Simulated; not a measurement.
Reactions of FHMg, SMILES `[F][MgH]`.

Calculated with an electronic-structure code (gas phase, PBE0-D4/def2-TZVP geometries, no zero-point term in ΔE). CCSD(T)/CBS adds triple-zeta CCSD(T) − MP2 to the extrapolated MP2 energy (def2 sets, frozen cores). This one scheme is used for every species. For Br, Ge, Mg outer-core shells are correlated without core-valence functions, which leaves a few kJ/mol of doubt a bond. Scalar relativity is left out up to krypton. Each species was taken in one conformer, which may not be the lowest.

| reaction | MP2/CBS(def2) (eV) |
| --- | --- |
| `[F][MgH]` + H₂ → `[MgH2]` + H–F | 1.84 |
| `[F][MgH]` + `O[SiH]1[O][GeH2]1` → `[OH][MgH]` + `F[SiH]1[O][GeH2]1` | 0.22 |
| `[F][MgH]` + HCl → `[MgH][Cl]` + H–F | -0.23 |
| `[F][MgH]` + silanol → `[MgH][O][SiH3]` + H–F | 0.19 |
| `[F][MgH]` + propane → `C[CH](C)[MgH]` + H–F | 2.41 |
| `[F][MgH]` + `Brc1ccc[nH]1` → `[F][Mg][Br]` + pyrrole | -2.74 |

Q: Give the CCSD(T)/CBS values in the same order. (Best estimate.)

A: Computed: 1.74, 0.22, -0.23, 0.19, 2.39, -2.74 eV.

Largest T1 diagnostic: 0.014, for `F[SiH]1[O][GeH2]1`.

Wall times of runs on species here (2 to 12 atoms): PBE0-D4/def2-TZVP relaxation (16 runs), 0.15 to 96 s each; PBE0-D4/def2-TZVP vibrational analysis (15 runs), 0.15 s to 5.2 min each. They ran on 2 to 4 threads of various AMD EPYC, Arm Neoverse and Intel Xeon processors (where recorded). Some hosts were shared, and the program was a development build.
